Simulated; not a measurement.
`BC[SiH2]SC` + H₂ → `CS[SiH3]` + `BC` at 700 K and 1 bar (hydrogenolysis of the Si–C bond).

Computed with an electronic-structure code on PBE0-D4/def2-TZVP structures; ΔE is electronic, products minus reactants. CBS: MP2 limit from def2 TZ/QZ plus the TZ coupled-cluster correction, frozen cores. This one scheme is used for every species. One conformer a species, not always the lowest. Close contacts that the SMILES don't draw, and that count in the energies: S···B 2.10 Å in `BC[SiH2]SC`.

```tsv
species	CCSD(T)/CBS energy (Eh)	H − E (kJ/mol)	S (J/(mol·K))
`BC[SiH2]SC`	-793.18704	371.4	500.2
H₂	-1.17544	46.8	155.3
`CS[SiH3]`	-728.52947	230.7	406.0
`BC`	-65.83255	189.6	311.0
```

H − E and S are ideal-gas, rigid-rotor, harmonic terms from PBE0-D4/def2-TZVP, for one conformer and one mirror image of each species. For small species the MP2-based limit differs from directly extrapolated CCSD(T) by up to some mEh (0.8 for H₂); such offsets cancel only in part. 1 Eh = 2625.50 kJ/mol, R = 8.31446 J/(mol·K).

Task: By hand: ΔE, ΔH, ΔS and ΔG.

Result: ΔE = (-728.52947) + (-65.83255) − (-793.18704) − (-1.17544) = 0.00046 Eh = 1.2 kJ/mol. Δ(H − E) = 230.7 + 189.6 − 371.4 − 46.8 = 2.1, so ΔH = 3.3 kJ/mol. ΔS = 406.0 + 311.0 − 500.2 − 155.3 = 61.5 J/(mol·K). ΔG = 3.3 − 700 × (61.5)/1000 = -39.8 kJ/mol.

Task: By hand: the equilibrium constant, and the temperature at which ΔG would vanish if ΔH and ΔS stayed fixed.

Result: log₁₀ K = −ΔG/(RT ln 10) = 3.0. ΔG = 0 at ΔH/ΔS = 54 K, though so small a ΔH makes that figure unsure.

TΔS isn't small against ΔH here. A doubt of 5 kJ/mol in ΔE shifts log₁₀ K by 0.4 here. Other conformers and mirror images would add mixing entropy, several J/(mol·K) or more a flexible species. These are equilibria of isolated gas molecules and say nothing of rates. Largest T1 diagnostic: 0.011 (customary marks: 0.02 for closed shells, 0.045 for open ones).

Wall times of runs on species here (2 to 14 atoms): PBE0-D4/def2-TZVP relaxation (4 runs), 0.15 to 30 s each; PBE0-D4/def2-TZVP vibrational analysis (4 runs), 0.15 s to 3.3 min each. They ran on 2 to 4 threads of Arm Neoverse V2 or Intel Xeon Platinum 8488C (where recorded). Some hosts were shared, and the program was a development build.
